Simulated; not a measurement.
Th71+, 19 electrons, occupied as [Ar] 3d1 (the NIST ground configuration). Calculated with a radial shooting solver on a logarithmic mesh with Libxc functionals: scalar-relativistic Kohn-Sham, PBE, spin-unpolarised, spherical densities, point nucleus.

Radial electron density D(r) = 4 pi r^2 rho(r):

```
   r/bohr * D(r) (the largest magnitude, 159, reaches the edge; | marks zero)
0.0006167 |   *
0.0007654 |    *
0.0009499 |     *
 0.001179 |       *
 0.001463 |          *
 0.001816 |             *
 0.002236 |                 *
 0.002775 |                      *
 0.003444 |                           *
 0.004274 |                                *
 0.005305 |                                     *
 0.006531 |                                         *
 0.008106 |                                           *
  0.01006 |                                           *
  0.01249 |                                         *
   0.0155 |                                       *
  0.01923 |                                      *
  0.02368 |                                         *
  0.02939 |                                                *
  0.03648 |                                                      *
  0.04527 |                                                      *
  0.05618 |                                             *
  0.06973 |                               *
  0.08585 |                       *
   0.1066 |                         *
   0.1322 |                           *
   0.1641 |                     *
   0.2037 |          *
   0.2528 |  *
   0.3113 *
   0.3863 *
   0.4794 *
```

D(r) has 3 maxima, at r = 0.00892, 0.0408, 0.129 bohr, and minima at 0.0182, 0.0915 bohr, inside which lie 1.87, 10.53 electrons.

Time and hardware: the run behind this took 0.08 s of wall time on one thread (processor not recorded).
